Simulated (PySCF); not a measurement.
**A computed series [MH3(NH3)]−**

Computed with PySCF 2.14.0, PBE0, def2-SVP on the ligands, density fitting, scalar-relativistic core potentials, no spin-orbit coupling, vacuum. Each member is relaxed from one template within its symmetry. Distances are means of the shortest metal–ligand contacts, charges and spins Mulliken's; removal energies are rigid, with the ligand's formal charge and no counterpoise, so too large; for an anion taken off a cation in vacuum most of it is the attraction of opposite charges, and multiply charged cations can part far more cheaply with an electron moved from ligand to metal. lcecp potentials hold a fixed number of 4f electrons in the core, out of states, spins and gaps.

```
metal      basis on the metal    point group  M–H (Å)  M–NH3 (Å)  charge on M (e)  removal of one H (eV)  strongest infrared band, degenerate modes summed (cm⁻¹)  unstable modes (below −25 cm⁻¹)
   Sm  lcecp-0-SVP with ECP52  C1, nearly Cs    2.376      2.743            -0.20                   3.44                                                        –                                1
   Tm  lcecp-0-SVP with ECP59             Cs    2.287      2.644            -0.15                   3.49                                                        –                                1
```

Problem. Order these by the M–H distance, lowest first.
A. Yb, def2-SVP with ECP28
B. Gd, lcecp-0-SVP with ECP54
C. Ra, CRENBL with ECP78
D. Ce, lcecp-0-SVP with ECP48

Solution. A (2.213), B (2.352), D (2.448), C (2.598).

Problem. What else do they give?

Solution. 
```json
{"metal": "Ce", "basis on the metal": "lcecp-0-SVP with ECP48", "point group": "Cs", "M–H (Å)": "2.448", "M–NH3 (Å)": "2.686", "charge on M (e)": "-0.05", "removal of one H (eV)": "3.52", "strongest infrared band, degenerate modes summed (cm⁻¹)": "894", "unstable modes (below −25 cm⁻¹)": "0"}
{"metal": "Gd", "basis on the metal": "lcecp-0-SVP with ECP54", "point group": "nearly Cs", "M–H (Å)": "2.352", "M–NH3 (Å)": "2.598", "charge on M (e)": "-0.12", "removal of one H (eV)": "3.59", "strongest infrared band, degenerate modes summed (cm⁻¹)": "943", "unstable modes (below −25 cm⁻¹)": "0"}
{"metal": "Yb", "basis on the metal": "def2-SVP with ECP28", "point group": "C3v", "M–H (Å)": "2.213", "M–NH3 (Å)": "2.536", "charge on M (e)": "0.18", "removal of one H (eV)": "3.55", "strongest infrared band, degenerate modes summed (cm⁻¹)": "971", "unstable modes (below −25 cm⁻¹)": "0 (lowest -9 cm⁻¹, within noise)"}
{"metal": "Ra", "basis on the metal": "CRENBL with ECP78", "point group": "C3v", "M–H (Å)": "2.598", "M–NH3 (Å)": "2.942", "charge on M (e)": "0.14", "removal of one H (eV)": "3.41", "strongest infrared band, degenerate modes summed (cm⁻¹)": "–", "unstable modes (below −25 cm⁻¹)": "2 (soft)"}
```

Members with unstable modes aren't minima as they stand: saddle points kept by symmetry or, where the modes are soft, flat surfaces and noise. Moved off a saddle point of the template and relaxed again: Ce, Sm, Gd, Tm. One start shape was tried for each, so a minimum needn't be the lowest isomer. Oxidation states forced by the potential, rare, strongly oxidising or of another configuration in reality: [CeH3(NH3)]−, [GdH3(NH3)]−.

Time and hardware: 21 timed runs behind this (inputs of 8 atoms) needed 1.5 s to 2.8 min of wall time each (median 23 s), on 2 threads of various AMD EPYC, Arm Neoverse and Intel Xeon processors. The hosts were shared, so the times are rough.
